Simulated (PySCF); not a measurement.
Here is a job for PySCF.
```python
from pyscf import gto, scf, dft

mol = gto.Mole()
mol.atom = '''
    C     3.34909298    0.56643792    0.20627091
    C     2.21708328    0.67902214   -0.47299770
    C     1.01064038   -0.07733769   -0.07687092
    O     0.93298789   -0.83883177    0.85301494
    O    -0.00961259    0.19110087   -0.91212379
    C    -1.24286505   -0.46681644   -0.65783660
    C    -2.03366227    0.23952227    0.45429510
    O    -3.33446312   -0.26707915    0.58044038
    H     4.23990360    1.10679499   -0.06386435
    H     3.40222010   -0.08490155    1.06367143
    H     2.10560844    1.31443041   -1.33819778
    H    -1.79368270   -0.42908754   -1.60232093
    H    -1.05792275   -1.50820318   -0.37478674
    H    -1.54665864    0.06629711    1.41618894
    H    -2.04391301    1.32057770    0.25035222
    H    -3.81858835   -0.11239662   -0.23885974
'''
mol.basis = '3-21g'
mol.verbose = 4
mol.build()

mf = dft.RKS(mol)
mf.xc = 'lda,vwn'
mf.kernel()
```

Q: What does this run give for the HOMO-LUMO gap, HOMO energy, Mulliken (on the basis functions themselves) charges in atom order, dipole moment, number of basis functions, nuclear repulsion energy?

A: 
- HOMO-LUMO gap = 3.51 eV
- HOMO energy = -5.54 eV
- Mulliken (on the basis functions themselves) charges in atom order = C1 -0.38, C2 -0.25, C3 0.56, O4 -0.43, O5 -0.46, C6 -0.26, C7 -0.22, O8 -0.53, H9 0.22, H10 0.24, H11 0.23, H12 0.22, H13 0.25, H14 0.26, H15 0.20, H16 0.35
- dipole moment = 2.75 D
- number of basis functions = 88
- nuclear repulsion energy = 369.4279 Eh
